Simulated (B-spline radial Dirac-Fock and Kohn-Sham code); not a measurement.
**Atomic darmstadtium: differential elastic cross section for electrons at 3.2 keV**

Model: relativistic (Dirac) partial waves in the static field of the Dirac-Fock atom with Furness-McCarthy exchange, without polarisation or absorption potentials. Program: a radial atomic solver.

The run's input, task.json:

```json
{"items": [{
  "Z": 110,
  "q": 0,
  "cfg": [[1, 0, 2], [2, 0, 2], [2, 1, 6], [3, 0, 2], [3, 1, 6], [3, 2, 10], [4, 0, 2], [4, 1, 6], [4, 2, 10], [4, 3, 14], [5, 0, 2], [5, 1, 6], [5, 2, 10], [5, 3, 14], [6, 0, 2], [6, 1, 6], [6, 2, 9], [7, 0, 1]],
  "A": 282,
  "rrms": 6.0522,
  "do": "elastic",
  "energies": [[3200.0, 0]],
  "theta": [0, 0.5, 1, 2, 4, 8, 12, 16, 24, 32, 45, 60, 75, 90, 105, 120, 135, 150, 165, 180]
}]}
```

Run with: `python xray2_run.py task.json out`

```
θ (°)  dσ/dΩ (a₀²/sr)  Sherman function
    0             220             0.000
  0.5             216             0.000
    1             205             0.000
    2             169             0.000
    4            87.5             0.000
    8            18.2            -0.002
   12            5.53            -0.003
   16            2.50             0.004
   24           0.867             0.031
   32           0.404             0.012
   45           0.161            -0.127
   60           0.101             0.084
   75          0.0517             0.315
   90          0.0215            -0.415
  105          0.0584            -0.213
  120          0.0712             0.095
  135          0.0106             0.690
  150          0.0575            -0.271
  165           0.300            -0.079
  180           0.457             0.000
```

**Question.** What integrated cross sections go with this distribution?

**Answer.** The total elastic cross section is 6.75 a₀², the first transport cross section 0.994 a₀² and the second, weighted with (3/2) sin²θ, 1.06 a₀². The mean deflection is ⟨1 − cos θ⟩ = 0.147, and 6.2 % of the collisions scatter beyond 90°.

On this grid of angles the cross section has minima near 90°, 135°.

Values without a named source are computed, but for edge energies of neutral atoms, which are taken from tables.
